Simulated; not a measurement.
All-electron atom: Cf II in [Rn] 5f9 7s1 7p1 (not the ground configuration).

Calculated with a radial shooting solver on a logarithmic mesh with Libxc functionals: Dirac Kohn-Sham, PBE, spin-unpolarised, spherical densities, finite nucleus; open shells fill j = l - 1/2 first; Fermi nuclear charge, rms radius 5.84 fm (estimated from 0.836 A^(1/3) + 0.57 fm).

Energy parts (eV):
| part | energy |
|---|---|
| total | -900021.59 |
| kinetic | 1142386.67 |
| electron-nucleus | -2359223.34 |
| Hartree | 331474.77 |
| exchange-correlation | -14659.70 |

Orbitals (lengths in bohr, moments of r in powers of bohr; r(90%) holds 90 % of the orbital's charge):
| orbital | occ. | eigenvalue (eV) | <r> | r(90%) | small-component weight |
|---|---|---|---|---|---|
| 1s1/2 | 2 | -135120.1 | 0.01240 | 0.0231 | 1.48e-01 |
| 2s1/2 | 2 | -25872.01 | 0.05117 | 0.0814 | 3.53e-02 |
| 2p1/2 | 2 | -25038.77 | 0.04100 | 0.0700 | 3.55e-02 |
| 2p3/2 | 4 | -19773.03 | 0.05209 | 0.0848 | 2.92e-02 |
| 3s1/2 | 2 | -6670.416 | 0.1336 | 0.198 | 1.22e-02 |
| 3p1/2 | 2 | -6281.789 | 0.1250 | 0.190 | 1.22e-02 |
| 3p3/2 | 4 | -5048.521 | 0.1448 | 0.217 | 1.03e-02 |
| 3d3/2 | 4 | -4433.302 | 0.1244 | 0.193 | 1.02e-02 |
| 3d5/2 | 6 | -4192.689 | 0.1301 | 0.201 | 9.79e-03 |
| 4s1/2 | 2 | -1769.841 | 0.2887 | 0.414 | 4.55e-03 |
| 4p1/2 | 2 | -1589.587 | 0.2858 | 0.414 | 4.45e-03 |
| 4p3/2 | 4 | -1257.917 | 0.3239 | 0.467 | 3.73e-03 |
| 4d3/2 | 4 | -971.8784 | 0.3182 | 0.471 | 3.52e-03 |
| 4d5/2 | 6 | -912.3423 | 0.3293 | 0.486 | 3.35e-03 |
| 4f5/2 | 6 | -535.5414 | 0.3131 | 0.482 | 3.01e-03 |
| 4f7/2 | 8 | -519.2251 | 0.3185 | 0.489 | 2.94e-03 |
| 5s1/2 | 2 | -413.1448 | 0.5901 | 0.832 | 1.55e-03 |
| 5p1/2 | 2 | -339.5397 | 0.6089 | 0.865 | 1.45e-03 |
| 5p3/2 | 4 | -255.2551 | 0.6892 | 0.979 | 1.19e-03 |
| 5d3/2 | 4 | -147.1302 | 0.7570 | 1.10 | 9.75e-04 |
| 5d5/2 | 6 | -134.5740 | 0.7846 | 1.14 | 9.17e-04 |
| 6s1/2 | 2 | -68.4221 | 1.294 | 1.84 | 3.82e-04 |
| 6p1/2 | 2 | -46.3835 | 1.435 | 2.07 | 3.08e-04 |
| 6p3/2 | 4 | -32.7439 | 1.688 | 2.44 | 2.21e-04 |
| 5f5/2 | 6 | -17.8357 | 1.124 | 1.79 | 4.82e-04 |
| 5f7/2 | 3 | -16.1205 | 1.160 | 1.86 | 4.58e-04 |
| 7s1/2 | 1 | -11.3712 | 3.366 | 4.85 | 5.43e-05 |
| 7p1/2 | 1 | -7.4336 | 4.099 | 5.94 | 3.55e-05 |
| 7p3/2 | 0 | -6.0938 | 4.720 | 6.81 | 2.77e-05 |

The highest occupied level is 7p1/2 at -7.434 eV. Summed over all electrons, <r^2> = 81.56 bohr^2, which gives a Langevin (diamagnetic) susceptibility term of -64.6 x 10^-6 cm^3/mol.

Timing: the run behind this needed 0.31 s on one thread (processor not recorded).
